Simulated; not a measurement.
Complexes of Co with 8 d electrons: r2SCAN-D4/def2-TZVP single points on relaxed structures, gas phase. Binding counts from free atoms in the multiplicity of their measured ground term, without zero-point energy. Singlets are spin-restricted. Names give formal oxidation states. A dash marks a value that wasn't run or was left out as unsound. The structures are stationary points that may keep the symmetry of their start. Remarks come from the PBE and PBE0 runs and from stability tests at other levels; not every state was tested. HOMO above LUMO (over both spins in singlets and doublets, within one spin in higher multiplets; at PBE or PBE0), or a gap under 0.15 eV within one spin, warns that the state may not be the lowest or that an electron is smeared out.

```csv
species,atoms,state,geometry,HOMO (eV),LUMO (eV),gap (eV),vertical IE (eV),binding per atom (eV),lowest of the spins relaxed,point group (within 0.1 Å),remarks
Co(CCH)(CO)4 (C6HCoO4),12,singlet,PBE-D4/def2-SVP,-6.39,-2.85,3.54,8.87,5.54,"singlet, of singlet/triplet",C3v,–
CoCp(CO)2 (C7H5CoO2),15,singlet,PBE-D4/def2-SVP,-5.26,-2.39,2.88,7.75,5.16,"singlet, of singlet/triplet",–,–
CoBr(CO)4 (CoC4BrO4),10,singlet,PBE0-D4/def2-SVP,-6.48,-3.96,2.53,8.99,5.38,"singlet, of singlet/triplet",C3v,gap within one spin near zero at PBE or PBE0 (+1 doublet)
CoCl(CO)4 (CoC4ClO4),10,singlet,r2SCAN-D4/def2-SVP,-6.68,-4.02,2.66,9.22,5.40,"singlet, of singlet/triplet",C3v,gap within one spin near zero at PBE or PBE0 (+1 doublet)
Co(C5H4SeMe)(CO)2 (C8H7CoO2Se),19,singlet,PBE-D4/def2-SVP,-5.31,-2.49,2.82,7.57,4.84,"singlet, of singlet/triplet",–,"restricted SCF unstable in HF, gap within one spin near zero at PBE or PBE0 (+1 doublet)"
Co(methallyl)(CO)3 (C7H7CoO3),18,singlet,PBE-D4/def2-SVP,-5.61,-2.23,3.39,7.92,4.87,–,Cs,restricted SCF unstable in HF
Co(GeMe3)(CO)4 (C7H9CoGeO4),22,singlet,r2SCAN-D4/def2-SVP,-6.44,-2.05,4.39,8.69,4.65,"singlet, of singlet/triplet",C3v,"restricted SCF unstable in HF, gap within one spin near zero at PBE or PBE0 (+1 doublet)"
```

Question: Estimate the rows for Co(GeH3)(CO)4 (C4H3CoGeO4) (singlet, r2SCAN-D4/def2-SVP geometry); Co(C5H4Br)(CO)2 (C7H4BrCoO2) (singlet, r2SCAN-D4/def2-SVP geometry); CoCp(PH3)2 (C5H11CoP2) (singlet, PBE0-D4/def2-SVP geometry).

Answer: 
```tsv
species	atoms	state	geometry	HOMO (eV)	LUMO (eV)	gap (eV)	vertical IE (eV)	binding per atom (eV)	lowest of the spins relaxed	point group (within 0.1 Å)	remarks
Co(GeH3)(CO)4 (C4H3CoGeO4)	13	singlet	r2SCAN-D4/def2-SVP	-6.73	-2.49	4.24	–	4.84	–	C3v	–
Co(C5H4Br)(CO)2 (C7H4BrCoO2)	15	singlet	r2SCAN-D4/def2-SVP	-5.42	-2.57	2.85	7.83	5.07	singlet, of singlet/triplet	–	restricted SCF unstable in HF
CoCp(PH3)2 (C5H11CoP2)	19	singlet	PBE0-D4/def2-SVP	-3.73	-1.66	2.08	6.00	3.93	singlet, of singlet/triplet	–	spin states tie at PBE0
```

The gap (eV) runs from 2.08 (CoCp(PH3)2) to 4.39 (Co(GeMe3)(CO)4). The vertical IE (eV) runs from 6.00 (CoCp(PH3)2) to 9.22 (CoCl(CO)4).

Wall times, where recorded: PBE0-D4/def2-TZVP single point (10 runs, 10 to 22 atoms), 1.9 to 23 s each on 2 to 4 threads, plus one NVIDIA H100 GPU for 5 of the runs; r2SCAN-D4/def2-TZVP single point (31 runs, 10 to 22 atoms), 3 to 81 s each on 2 to 4 threads, plus one NVIDIA H100 GPU for 18 of the runs; r2SCAN-D4/def2-SVP relaxation (4 runs, 10 to 22 atoms), 12 to 29 s each on 2 to 4 threads, plus one NVIDIA H100 GPU for 2 of the runs; PBE-D4/def2-SVP relaxation (4 runs, 12 to 19 atoms), 13 to 25 s each on 2 to 4 threads, plus one NVIDIA H100 GPU for 3 of the runs; PBE0-D4/def2-SVP relaxation (2 runs, 10 to 19 atoms), 28 to 56 s each on 4 threads. They ran on 2 to 4 threads of various AMD EPYC and Arm Neoverse processors, plus one NVIDIA H100 GPU for 28 of the runs. Each time covers all that its run computed. The hosts and some GPUs were shared, and the program was a development build.
